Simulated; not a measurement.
A set of 12 reactions (substitution), with CCSD(T)/CBS values in kJ/mol:

| reaction | ΔE |
| --- | --- |
| `FC/C(F)=C\C(F)(F)F` + `OBCl` → `FC(F)(F)OBCl` + `C=C(F)CF` | 13.8 |
| `CC(Cl)Br` + `C[NH][Hf]([Cl])([O]C)[N](C)C` → `C[O][Hf]([Cl])([N](C)C)[N](C)C` + `ClCBr` | 40.2 |
| `B[AsH]C[SiH3]` + `SSS` → `[SiH3]CSSS` + `B[AsH2]` | 14.5 |
| `C=CC(C)=N` + `NB(F)F` → `CNB(F)F` + `C=CC=N` | 58.2 |
| `C=CCCCl` + NH₃ → `C=CCN` + `CCl` | 52.5 |
| `C=C(C)[SiH2][SiH3]` + `[NH2][Ga]([SH])[Cl]` → `C[NH][Ga]([SH])[Cl]` + `C=C[SiH2][SiH3]` | 51.6 |
| `CC(N)=S` + NH₃ → `NC(N)=S` + CH₄ | -21.2 |
| `COC(=N)[SiH2]F` + `C=N` → `C=NC(=N)OC` + `F[SiH3]` | 14.6 |
| `CCCCCCCCO` + `BN[SiH2]C` → `BN(C)[SiH2]C` + `CCCCCCCO` | 33.6 |
| `C=CCCCl` + `[OH][AlH2]` → `[AlH2][O]CCCl` + `C=C` | 59.6 |
| `CCC(C)(C)CC` + `[NH]=[V]([F])([F])[F]` → `C[N]=[V]([F])([F])[F]` + `CCC(C)CC` | -3.5 |
| `C=C([SiH3])NC` + HBr → `C=C([SiH3])Br` + CH₃NH₂ | 5.1 |

Program: an electronic-structure code. Geometries: PBE0-D4/def2-TZVP. ΔE: electronic, gas phase. CCSD(T)/CBS is the MP2 limit (def2-TZVPP, def2-QZVPP) plus CCSD(T) − MP2 in def2-TZVPP, frozen cores. This one scheme is used for every species. DFT in def2-TZVPP. Elements past krypton have def2 core potentials. For As, Br, Ga, Hf, V outer-core shells are correlated without core-valence functions, which leaves a few kJ/mol of doubt a bond. Scalar relativity is left out up to krypton. Each species was taken in one conformer, which may not be the lowest.

(1) Give the mean, mean absolute and largest difference (level minus CCSD(T)/CBS, kJ/mol) for: PBE0-D4, ωB97X-V, ωB97M-V, B2PLYP, PBE, PBE0, HF/def2-TZVPP, SCS-MP2/def2-TZVPP, CCSD/def2-TZVPP, HF/def2-QZVPP, MP2/def2-QZVPP, HF/CBS(def2), MP2/CBS(def2), CCSD/CBS(def2). (Best estimate.)

The largest T1 diagnostic in the set is 0.029, for `[NH]=[V]([F])([F])[F]` (customary mark 0.02).

CCSD(T)/CBS is a level of theory with its own doubt, and the functionals carry their triple-zeta basis error, so these figures describe this set and don't rank the functionals.

Results:

(1) The calculation gave: 
```json
{"level": "PBE0-D4", "mean": "-1.9", "mean absolute": "4.1", "largest": "11.7"}
{"level": "ωB97X-V", "mean": "-2.6", "mean absolute": "4.0", "largest": "-10.2"}
{"level": "ωB97M-V", "mean": "-0.7", "mean absolute": "2.8", "largest": "-8.3"}
{"level": "B2PLYP", "mean": "-3.9", "mean absolute": "4.3", "largest": "-17.4"}
{"level": "PBE", "mean": "-3.2", "mean absolute": "5.2", "largest": "-15.7"}
{"level": "PBE0", "mean": "-3.1", "mean absolute": "4.7", "largest": "-12.9"}
{"level": "HF/def2-TZVPP", "mean": "-9.4", "mean absolute": "10.7", "largest": "-25.9"}
{"level": "SCS-MP2/def2-TZVPP", "mean": "-2.8", "mean absolute": "3.2", "largest": "-17.1"}
{"level": "CCSD/def2-TZVPP", "mean": "-2.1", "mean absolute": "3.0", "largest": "-6.4"}
{"level": "HF/def2-QZVPP", "mean": "-9.4", "mean absolute": "10.6", "largest": "-26.1"}
{"level": "MP2/def2-QZVPP", "mean": "0.6", "mean absolute": "3.6", "largest": "-14.1"}
{"level": "HF/CBS(def2)", "mean": "-9.4", "mean absolute": "10.6", "largest": "-26.1"}
{"level": "MP2/CBS(def2)", "mean": "1.0", "mean absolute": "4.1", "largest": "-14.6"}
{"level": "CCSD/CBS(def2)", "mean": "-0.9", "mean absolute": "1.6", "largest": "-4.6"}
```

Wall times of runs on species here (2 to 27 atoms): PBE0-D4/def2-TZVPP single point (46 runs), 0.25 to 18 s each on 2 to 8 threads, plus one NVIDIA H100 GPU for 7 of the runs; B97M-V/def2-TZVPP single point (38 runs), 1 to 26 s each on 2 to 8 threads, plus one NVIDIA H100 GPU for 6 of the runs; wB97M-V/def2-TZVPP single point (46 runs), 0.9 to 51 s each on 2 to 8 threads, plus one NVIDIA H100 GPU for 7 of the runs; MP2/def2-QZVPP single point (36 runs), 4.7 to 65 s each on 2 to 8 threads, plus one NVIDIA H100 GPU for 8 of the runs; PBE0-D4/def2-TZVP relaxation (46 runs), 0.85 s to 5.1 min each on 2 to 8 threads, plus one NVIDIA H100 GPU for 8 of the runs; PBE0-D4/def2-TZVP vibrational analysis (33 runs), 1.7 s to 6.8 min each on 2 to 8 threads, plus one NVIDIA H100 GPU for one of the runs. They ran on various AMD EPYC, Arm Neoverse and Intel Xeon processors (where recorded). Some hosts and some GPUs were shared, so the times are rough. The program was a development build.
